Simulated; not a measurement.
The gradient vanishes at this geometry of W(O)2(OH) (point group Cs).

```xyz
5

W      0.2729     0.4744     0.4174
O      1.9165     0.5104    -0.1002
O     -0.5160     1.9157    -0.1028
O     -0.6655    -1.1501     0.2310
H     -1.0079    -1.7505    -0.4454
```
Charge 0, spin multiplicity 2.

Problem. Minimum or saddle, according to PBE/def2-TZVP with def2 ECPs, unrestricted as run?

Solution. First-order saddle, 248i cm⁻¹. Vibrational wavenumbers (cm⁻¹): 248i, 150, 212, 325, 505, 727, 954, 994, 3794. The lowest imaginary mode moves mainly H5. Stepping along it and relaxing lowers the energy by 0.79 kcal/mol: the bonds are kept, in a shape that is pyramidal, angles summing to 347° (that point against this one: sorted bond angles differing by up to 13°; H–O–W–O torsions 0/138° against 67°), and the point group is then C1 (minimum). At the final point <S²> = 0.76. Spin–orbit coupling is left out, which matters for heavy atoms. The multiplicity was held at 2; other spin states were not compared, and one may lie lower.
